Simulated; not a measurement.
Results of a calculation; reference values are marked as such.
Charge is removed step by step from the 1s down level of Bk93+, starting from 1s(up 1, down 1) 2s2. Level of theory: scalar-relativistic Kohn-Sham, LDA (Slater exchange, Perdew-Wang correlation), spin-polarised, spherical densities, finite nucleus; Fermi nuclear charge, rms radius 5.82 fm (estimated from 0.836 A^(1/3) + 0.57 fm) (a radial shooting solver on a logarithmic mesh with Libxc functionals).

removed (e)  E - E(0) (eV)  eigenvalue (eV)  E minus straight line (eV)
0                    0.000          -145414                       0.000
0.1                14543.1          -145582                     -69.888
0.2                  29103          -145748                    -123.033
0.3                  43679          -145910                    -159.705
0.4                  58272          -146068                    -180.231
0.5                  72880          -146222                    -185.018
0.6                  87503          -146369                    -174.582
0.7                 102141          -146507                    -149.608
0.8                 116793          -146632                    -111.057
0.9                 131456          -146734                     -60.398
1                   146130          -146763                       0.000

Removing the whole electron costs 146130 eV by Delta-SCF, against 145414 eV from minus the eigenvalue at the starting occupation. Slater's transition state (half an electron removed) gives 146222 eV. Integrating minus the eigenvalue over the occupation (Janak's theorem) gives 146188 eV. In this scalar-relativistic scheme the density is built from large components alone, so the theorem holds only approximately. The mean slope of the eigenvalue, de/dn, is 1350 eV per electron.

Run times: 11 timed runs behind this took 0.06 to 0.08 s of wall time each (median 0.08 s), on one thread (processor not recorded).
